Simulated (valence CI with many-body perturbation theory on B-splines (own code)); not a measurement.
The numbers below are computed, except where a source is named.
# Bk LXV: what the settings do

Level of theory: valence CI with perturbative core correlation (CI+MBPT): five valence electrons over a frozen Dirac-Fock core [Ar] 3d10, radial functions for each j: 6 s, 6 p, 5 d, 3 f, 1 g, with the one-electron correlation potential Σ1, the two-electron term Σ2, the three-electron term Σ3, Breit, model QED; selected CI, second order for the rest, scaled by the run's own slope (own B-spline code, finite nucleus).

The last digits are not significant, and no measured levels were compared; by estimate large intervals hold to a few tenths of a per cent, small ones and those within an open d or f shell to about a per cent. Among the levels kept, up to 410 cm⁻¹ of a level comes from second order outside the variational space, and about a tenth of that is noise between levels of different J, which matters for small intervals.

The reference run has the lowest level (4s^2 4p1/2^2 4p3/2) J=3/2 and an ionisation energy of 4446.78 eV. Its largest variational space holds 10000 state functions.

Levels are named by their leading jj configuration (3d3/2^4 stands for four electrons in 3d with j = 3/2), which in mixed levels can hold well under half, so a name can repeat and another be missing. Letters in brackets count levels of one name in rising energy.

Changed runs:
A. scale of Σ1 1 → 0
B. lowest core n in screening and Σ2 1 → 4
C. Breit term on → off; QED terms on → off
D. correlating orbitals by l 3 3 3 2 1 → 0 0 0 0 0 (bad on purpose)

Excitation energies of the reference run in cm⁻¹, and shifts in cm⁻¹:

```csv
Level,Reference,A,C,D
(4s^2 4p1/2^2 4d3/2) J=3/2,1929380,+3120,+11350,+686
(4s^2 4p1/2^2 4d5/2) J=5/2,2687810,+1403,+21822,+887
(4s^2 4p1/2 4p3/2^2) J=3/2,3267620,-4504,+34484,-702
(4s^2 4p1/2 4p3/2^2) J=5/2,3329310,-4499,+35779,-150
(4s^2 4p1/2 4p3/2^2) J=1/2,3412050,-4511,+33984,+264
(4s 4p1/2^2 4p3/2^2) J=5/2,4598660,-2807,+39443,-837
(4s 4p1/2^2 4p3/2^2) J=1/2,4781670,-2792,+38043,-17
(4s^2 4p1/2^2 4f5/2) J=5/2,4790170,+2092,+29124,+2293
(4s 4p1/2^2 4p3/2^2) J=3/2,4796830,-2723,+39055,-146
(4s^2 4p1/2^2 4f7/2) J=7/2,5023650,+813,+36164,+2391
(4s^2 4p1/2 4p3/2 4d3/2) J=5/2 [a],5182770,-1378,+47455,-187
(4s^2 4p1/2 4p3/2 4d3/2) J=3/2 [a],5193780,-1400,+46650,-333
Ionisation energy (eV),4446.78,-1.71,+4.88,-0.39
```

Run B: It gave no result: the setting left no core shell for the response of the core. The program said: "need at least one array to concatenate".

Cost: 4 timed runs behind this (1 unconverged or failed) lasted 20 to 37 s of wall time each, on one thread of Arm Neoverse V1. The hosts were shared with other jobs, which can slow a run.
